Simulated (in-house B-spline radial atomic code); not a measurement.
Whole-atom quantities along the 40-electron series, configuration [Kr] 4d4. Computed with an all-electron radial atomic-structure program (B-spline basis): non-relativistic Hartree-Fock, average of the configuration, point nuclei.

This level leaves out relativity, spin-orbit splitting included, which matters for heavy ions.

```json
{"ion": "Tm29+", "Z": "69", "E/Z² (Eh)": "-2.6297", "Σ<r²> (bohr²)": "4.1987", "n(0)/Z³ (bohr⁻³)": "0.71449", "Lamb diamagnetic shielding (ppm)": "7239.64", "repulsion over attraction": "0.11022"}
{"ion": "Yb30+", "Z": "70", "E/Z² (Eh)": "-2.6391", "Σ<r²> (bohr²)": "4.0251", "n(0)/Z³ (bohr⁻³)": "0.71493", "Lamb diamagnetic shielding (ppm)": "7359.59", "repulsion over attraction": "0.10889"}
{"ion": "Lu31+", "Z": "71", "E/Z² (Eh)": "?", "Σ<r²> (bohr²)": "?", "n(0)/Z³ (bohr⁻³)": "?", "Lamb diamagnetic shielding (ppm)": "?", "repulsion over attraction": "?"}
{"ion": "Hf32+", "Z": "72", "E/Z² (Eh)": "-2.657", "Σ<r²> (bohr²)": "3.7094", "n(0)/Z³ (bohr⁻³)": "0.71576", "Lamb diamagnetic shielding (ppm)": "7599.46", "repulsion over attraction": "0.10631"}
{"ion": "Ta33+", "Z": "73", "E/Z² (Eh)": "-2.6657", "Σ<r²> (bohr²)": "3.5656", "n(0)/Z³ (bohr⁻³)": "0.71616", "Lamb diamagnetic shielding (ppm)": "7719.39", "repulsion over attraction": "0.10506"}
{"ion": "W34+", "Z": "74", "E/Z² (Eh)": "-2.6742", "Σ<r²> (bohr²)": "3.4302", "n(0)/Z³ (bohr⁻³)": "0.71656", "Lamb diamagnetic shielding (ppm)": "7839.31", "repulsion over attraction": "0.10384"}
{"ion": "Re35+", "Z": "75", "E/Z² (Eh)": "-2.6825", "Σ<r²> (bohr²)": "3.3026", "n(0)/Z³ (bohr⁻³)": "0.71694", "Lamb diamagnetic shielding (ppm)": "7959.22", "repulsion over attraction": "0.10264"}
{"ion": "Os36+", "Z": "76", "E/Z² (Eh)": "-2.6906", "Σ<r²> (bohr²)": "3.182", "n(0)/Z³ (bohr⁻³)": "0.71732", "Lamb diamagnetic shielding (ppm)": "8079.13", "repulsion over attraction": "0.10147"}
{"ion": "Ir37+", "Z": "77", "E/Z² (Eh)": "-2.6985", "Σ<r²> (bohr²)": "3.0681", "n(0)/Z³ (bohr⁻³)": "0.71768", "Lamb diamagnetic shielding (ppm)": "8199.04", "repulsion over attraction": "0.10033"}
{"ion": "Pt38+", "Z": "78", "E/Z² (Eh)": "-2.7062", "Σ<r²> (bohr²)": "2.9603", "n(0)/Z³ (bohr⁻³)": "0.71804", "Lamb diamagnetic shielding (ppm)": "8318.94", "repulsion over attraction": "0.099208"}
{"ion": "Au39+", "Z": "79", "E/Z² (Eh)": "-2.7137", "Σ<r²> (bohr²)": "2.8582", "n(0)/Z³ (bohr⁻³)": "0.71839", "Lamb diamagnetic shielding (ppm)": "8438.83", "repulsion over attraction": "0.09811"}
{"ion": "Hg40+", "Z": "80", "E/Z² (Eh)": "-2.7211", "Σ<r²> (bohr²)": "2.7614", "n(0)/Z³ (bohr⁻³)": "0.71874", "Lamb diamagnetic shielding (ppm)": "8558.73", "repulsion over attraction": "0.097035"}
{"ion": "Tl41+", "Z": "81", "E/Z² (Eh)": "-2.7284", "Σ<r²> (bohr²)": "2.6695", "n(0)/Z³ (bohr⁻³)": "0.71908", "Lamb diamagnetic shielding (ppm)": "8678.62", "repulsion over attraction": "0.095981"}
{"ion": "Pb42+", "Z": "82", "E/Z² (Eh)": "-2.7354", "Σ<r²> (bohr²)": "2.5821", "n(0)/Z³ (bohr⁻³)": "0.7194", "Lamb diamagnetic shielding (ppm)": "8798.5", "repulsion over attraction": "0.09495"}
{"ion": "Bi43+", "Z": "83", "E/Z² (Eh)": "-2.7424", "Σ<r²> (bohr²)": "2.4991", "n(0)/Z³ (bohr⁻³)": "0.71973", "Lamb diamagnetic shielding (ppm)": "8918.38", "repulsion over attraction": "0.093939"}
{"ion": "Po44+", "Z": "84", "E/Z² (Eh)": "?", "Σ<r²> (bohr²)": "?", "n(0)/Z³ (bohr⁻³)": "?", "Lamb diamagnetic shielding (ppm)": "?", "repulsion over attraction": "?"}
{"ion": "At45+", "Z": "85", "E/Z² (Eh)": "-2.7558", "Σ<r²> (bohr²)": "2.3447", "n(0)/Z³ (bohr⁻³)": "0.72035", "Lamb diamagnetic shielding (ppm)": "9158.14", "repulsion over attraction": "0.091977"}
{"ion": "Rn46+", "Z": "86", "E/Z² (Eh)": "-2.7623", "Σ<r²> (bohr²)": "2.2729", "n(0)/Z³ (bohr⁻³)": "0.72066", "Lamb diamagnetic shielding (ppm)": "9278.01", "repulsion over attraction": "0.091025"}
{"ion": "Fr47+", "Z": "87", "E/Z² (Eh)": "?", "Σ<r²> (bohr²)": "?", "n(0)/Z³ (bohr⁻³)": "?", "Lamb diamagnetic shielding (ppm)": "?", "repulsion over attraction": "?"}
{"ion": "Ra48+", "Z": "88", "E/Z² (Eh)": "-2.7749", "Σ<r²> (bohr²)": "2.139", "n(0)/Z³ (bohr⁻³)": "0.72124", "Lamb diamagnetic shielding (ppm)": "9517.76", "repulsion over attraction": "0.089177"}
{"ion": "Ac49+", "Z": "89", "E/Z² (Eh)": "-2.781", "Σ<r²> (bohr²)": "2.0765", "n(0)/Z³ (bohr⁻³)": "0.72153", "Lamb diamagnetic shielding (ppm)": "9637.62", "repulsion over attraction": "0.08828"}
{"ion": "Th50+", "Z": "90", "E/Z² (Eh)": "-2.787", "Σ<r²> (bohr²)": "2.0168", "n(0)/Z³ (bohr⁻³)": "0.72181", "Lamb diamagnetic shielding (ppm)": "9757.49", "repulsion over attraction": "0.0874"}
{"ion": "Pa51+", "Z": "91", "E/Z² (Eh)": "-2.7929", "Σ<r²> (bohr²)": "1.9596", "n(0)/Z³ (bohr⁻³)": "0.72208", "Lamb diamagnetic shielding (ppm)": "9877.35", "repulsion over attraction": "0.086537"}
```

(1) Fill in the row of Lu31+.

(2) Fill in the row of Po44+.

(3) Fill in the row of Fr47+.

(4) With what power of Z does the column «Σ<r²> (bohr²)» change over this range?

Results:

(1) E/Z² (Eh): -2.6482; Σ<r²> (bohr²): 3.8623; n(0)/Z³ (bohr⁻³): 0.71535; Lamb diamagnetic shielding (ppm): 7479.53; repulsion over attraction: 0.10758.

(2) E/Z² (Eh): -2.7492; Σ<r²> (bohr²): 2.42; n(0)/Z³ (bohr⁻³): 0.72004; Lamb diamagnetic shielding (ppm): 9038.26; repulsion over attraction: 0.092948.

(3) E/Z² (Eh): -2.7687; Σ<r²> (bohr²): 2.2044; n(0)/Z³ (bohr⁻³): 0.72095; Lamb diamagnetic shielding (ppm): 9397.89; repulsion over attraction: 0.090092.

(4) A fit of the logarithm of its size against log Z from Z = 69 to 91 has slope -2.75. Unscreened non-relativistic hydrogenic orbitals would give -2.

Time and hardware: 23 timed runs behind this took 0.04 to 0.07 s of wall time each (median 0.07 s), on one thread (processor not recorded).
